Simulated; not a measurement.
These are the eigenvalues of the occupied orbitals of an atom or ion with whole-number occupations (Ry). All-electron calculation, scalar-relativistic Kohn-Sham, PBE, spin-polarised, spherical densities, finite nucleus; Fermi nuclear charge, rms radius of each element as measured or else 0.836 A^(1/3) + 0.57 fm. Program: a radial shooting solver on a logarithmic mesh with Libxc functionals.

1s up: -7363.251
1s down: -7362.856
2s up: -1721.205
2s down: -1720.743
2p up: -1543.252
2p down: -1542.831
3s up: -711.2021

Which element is it, and in what charge state? The configuration may be excited. Open shells, if any, are filled with parallel spins first.

Answer. Z = 84, polonium, charge +73: Po73+ in [Ne] 3s1. The list shows which subshells hold electrons but not how many an open one holds; the 1s level, -3681.6 hartree, gives Z - s = 85.8 by -(Z - s)^2/2, which with screening and relativity narrows Z to a few neighbours, and the depths of the outer levels then fix element, charge and occupations together.

Timing: the calculation behind this needed 0.12 s on one thread (processor not recorded).
